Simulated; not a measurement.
The gradient vanishes at this geometry of ClGe2H3 (point group Cs).

```xyz
6

Ge    -0.4788    -0.1152     0.0141
Cl    -2.2361     1.2086    -0.0031
Ge     1.6602     1.1921    -0.0798
H     -0.6900    -1.0663    -1.2020
H     -0.6401    -0.9676     1.3084
H      2.3847    -0.2517    -0.0374
```
Charge 0, spin multiplicity 1.

Minimum or saddle, according to PBE/def2-TZVP, restricted?

Minimum. Modes (cm⁻¹): 79, 151, 222, 227, 386, 546, 614, 694, 794, 1831, 2010, 2030. Another start of this set ends 12.8 kcal/mol lower at this level ([Cl][Ge][GeH3]; Cs).
